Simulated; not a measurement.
Species: CH3OSe, SMILES `[H]/[O+]=C\[SeH]` with one electron removed (charge 2, multiplicity 2), formula CH₃OSe.

How many basis functions does the program with frozen-core CCSD(T)/cc-pVTZ // TPSSh-D3(BJ)/def2-TZVP use, how many core orbitals are frozen, and how many electrons are correlated?

145 basis functions and 11 frozen orbitals, which leaves 27 correlated electrons (filled d shells below the valence shell are correlated). Core time is of the order of minutes.
